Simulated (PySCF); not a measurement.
Isomers of C3H12GaN, from PBE0-D3(BJ)/def2-SVP geometry optimisation, gas phase in PySCF. One conformer each, no zero-point energy, no frequencies.

**Question.** Which is lower in electronic energy at this level?
A. Ga(NH3)Me3 (`[CH3][Ga]([CH3])([CH3])<-[NH3]`): A = 2667, B = 2654, C = 2542 MHz, dipole 4.67 D
B. `C[N+](C)(C)[GaH3-]`: A = 4596, B = 1874, C = 1874 MHz, dipole 4.83 D

**Answer.** A. That is Ga(NH3)Me3, `[CH3][Ga]([CH3])([CH3])<-[NH3]`, 28.0 kcal/mol below the other.

| SMILES | mapped SMILES | E (Eh) | relative (kcal/mol) | relative (kJ/mol) | dipole (D) |
| --- | --- | --- | --- | --- | --- |
| [CH3][Ga]([CH3])([CH3])<-[NH3] | – | -2100.34197 | 0.0 | 0.0 | 4.67 |
| C[N+](C)(C)[GaH3-] | [CH3:1][N+:2]([CH3:3])([CH3:4])[GaH3-:5] | -2100.29742 | 28.0 | 117.0 | 4.83 |

Run times: of two timed runs behind this (PBE0-D3(BJ)/def2-SVP geometry optimisation; inputs of 17 atoms), the shorter took 31 s of wall time and the longer 66 s, on one thread of Arm Neoverse V1 or Intel Xeon 6975P-C. The hosts were shared with other jobs.
